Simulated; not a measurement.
Species: Gd2+. Configuration: [Kr] 4d10 4f7 5s2 5p5 5d1 5f1 (not the ground configuration).

Calculated with a radial shooting solver on a logarithmic mesh with Libxc functionals: Dirac Kohn-Sham, PBE, spin-unpolarised, spherical densities, point nucleus; open shells are shared between the two j in proportion to 2j + 1.

Energy parts (eV):
| part | energy |
|---|---|
| total | -306888.89 |
| kinetic | 334707.40 |
| electron-nucleus | -752589.67 |
| Hartree | 117771.50 |
| exchange-correlation | -6778.13 |

Orbitals (lengths in bohr, moments of r in powers of bohr; r(90%) holds 90 % of the orbital's charge):
1s1/2: occ. 2; eigenvalue (eV) -50075.20; r(90%) 0.0396; <r> 0.02190; <1/r> 71.68; small-component weight 5.69e-02
2s1/2: occ. 2; eigenvalue (eV) -8282.658; r(90%) 0.144; <r> 0.09274; <1/r> 17.10; small-component weight 1.26e-02
2p1/2: occ. 2; eigenvalue (eV) -7865.300; r(90%) 0.128; <r> 0.07746; <1/r> 17.07; small-component weight 1.26e-02
2p3/2: occ. 4; eigenvalue (eV) -7169.382; r(90%) 0.137; <r> 0.08430; <1/r> 15.09; small-component weight 1.17e-02
3s1/2: occ. 2; eigenvalue (eV) -1853.461; r(90%) 0.358; <r> 0.2439; <1/r> 6.232; small-component weight 3.98e-03
3p1/2: occ. 2; eigenvalue (eV) -1672.742; r(90%) 0.351; <r> 0.2336; <1/r> 6.146; small-component weight 3.92e-03
3p3/2: occ. 4; eigenvalue (eV) -1529.975; r(90%) 0.369; <r> 0.2467; <1/r> 5.644; small-component weight 3.66e-03
3d3/2: occ. 4; eigenvalue (eV) -1218.212; r(90%) 0.341; <r> 0.2187; <1/r> 5.521; small-component weight 3.54e-03
3d5/2: occ. 6; eigenvalue (eV) -1187.109; r(90%) 0.347; <r> 0.2228; <1/r> 5.396; small-component weight 3.47e-03
4s1/2: occ. 2; eigenvalue (eV) -391.1960; r(90%) 0.794; <r> 0.5528; <1/r> 2.604; small-component weight 1.26e-03
4p1/2: occ. 2; eigenvalue (eV) -320.8553; r(90%) 0.822; <r> 0.5648; <1/r> 2.498; small-component weight 1.19e-03
4p3/2: occ. 4; eigenvalue (eV) -289.1039; r(90%) 0.864; <r> 0.5943; <1/r> 2.327; small-component weight 1.10e-03
4d3/2: occ. 4; eigenvalue (eV) -173.2792; r(90%) 0.946; <r> 0.6300; <1/r> 2.110; small-component weight 9.32e-04
4d5/2: occ. 6; eigenvalue (eV) -167.5385; r(90%) 0.962; <r> 0.6404; <1/r> 2.067; small-component weight 9.07e-04
5s1/2: occ. 2; eigenvalue (eV) -71.3147; r(90%) 1.89; <r> 1.317; <1/r> 1.013; small-component weight 2.78e-04
5p1/2: occ. 1.66667; eigenvalue (eV) -51.5470; r(90%) 2.12; <r> 1.459; <1/r> 0.9037; small-component weight 2.26e-04
5p3/2: occ. 3.33333; eigenvalue (eV) -46.9279; r(90%) 2.24; <r> 1.542; <1/r> 0.8462; small-component weight 2.04e-04
4f5/2: occ. 3; eigenvalue (eV) -31.2582; r(90%) 1.42; <r> 0.8373; <1/r> 1.550; small-component weight 5.46e-04
4f7/2: occ. 4; eigenvalue (eV) -30.4883; r(90%) 1.44; <r> 0.8476; <1/r> 1.532; small-component weight 5.36e-04
5d3/2: occ. 0.4; eigenvalue (eV) -20.9384; r(90%) 3.21; <r> 2.125; <1/r> 0.6043; small-component weight 1.07e-04
5d5/2: occ. 0.6; eigenvalue (eV) -20.4788; r(90%) 3.27; <r> 2.163; <1/r> 0.5928; small-component weight 1.04e-04
6s1/2: occ. 0; eigenvalue (eV) -18.4572; r(90%) 4.57; <r> 3.192; <1/r> 0.4020; small-component weight 5.57e-05
6p1/2: occ. 0; eigenvalue (eV) -14.0012; r(90%) 5.42; <r> 3.765; <1/r> 0.3387; small-component weight 4.07e-05
6p3/2: occ. 0; eigenvalue (eV) -13.3181; r(90%) 5.66; <r> 3.947; <1/r> 0.3218; small-component weight 3.73e-05
6d3/2: occ. 0; eigenvalue (eV) -8.0208; r(90%) 7.88; <r> 5.554; <1/r> 0.2305; small-component weight 2.17e-05
6d5/2: occ. 0; eigenvalue (eV) -7.9439; r(90%) 7.94; <r> 5.603; <1/r> 0.2287; small-component weight 2.16e-05
5f5/2: occ. 0.428571; eigenvalue (eV) -6.3210; r(90%) 8.11; <r> 5.515; <1/r> 0.2183; small-component weight 1.55e-05
5f7/2: occ. 0.571429; eigenvalue (eV) -6.3107; r(90%) 8.13; <r> 5.530; <1/r> 0.2179; small-component weight 1.55e-05

The highest occupied level is 5f7/2 at -6.311 eV. The configuration is held as typed, so some empty levels lie below it. Summed over all electrons, <r^2> = 71.89 bohr^2, which gives a Langevin (diamagnetic) susceptibility term of -56.9 x 10^-6 cm^3/mol.

Run time: the run behind this took 0.25 s of wall time on one thread (processor not recorded).
